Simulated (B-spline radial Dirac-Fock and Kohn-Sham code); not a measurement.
**Subshell cross sections of Sg⁴⁺, photon energy 689 eV**

System: the Sg⁴⁺ ion, [Rn] 5f14 6d2 (predicted ground configuration).

Calculated with a radial B-spline solver, using a relativistic central-field model (Hartree-Slater potential of the initial state, Latter tail, multipole expansion of the photon field, Dirac-Fock thresholds). The asymmetry parameter β is from the dipole term alone. Kinetic energies are from the vacuum level. Open shells are spread statistically over j, without multiplet splitting.

The last column is dσ/dΩ = σ/(4π) · [1 + β P₂(cos θ)] at θ = 90° from the polarisation vector of linearly polarised light.

```csv
subshell,electrons,binding (eV),kinetic (eV),σ (kb),β,dσ/dΩ (kb/sr)
O1 (5s),2,651.4,37.63,32.4,-0.28,2.94
O2 (5p1/2),2,553.5,135.5,31.8,0.70,1.65
O3 (5p3/2),4,411.4,277.6,125,-0.12,10.6
O4 (5d3/2),4,267.4,421.6,91.5,-0.47,9.00
O5 (5d5/2),6,246.4,442.6,165,0.22,11.7
O6 (5f5/2),6,79.75,609.3,223,0.45,13.7
O7 (5f7/2),8,76.13,612.9,297,0.54,17.3
P1 (6s),2,143.3,545.7,9.08,0.40,0.577
P2 (6p1/2),2,108.9,580.1,5.79,0.00,0.460
P3 (6p3/2),4,81.75,607.2,25.0,0.38,1.61
P4 (6d3/2),0.8,45.79,643.2,2.49,-0.06,0.204
P5 (6d5/2),1.2,44.13,644.9,4.14,0.60,0.231
```

Branching ratios of the spin-orbit partners (statistical value in brackets): 5p 3.95 (2.00), 5d 1.80 (1.50), 5f 1.33 (1.33), 6p 4.33 (2.00), 6d 1.66 (1.50).

Run: 5.6 s of CPU time on 1 thread of Intel(R) Xeon(R) 6975P-C (shared host), peak memory 0.49 GiB.
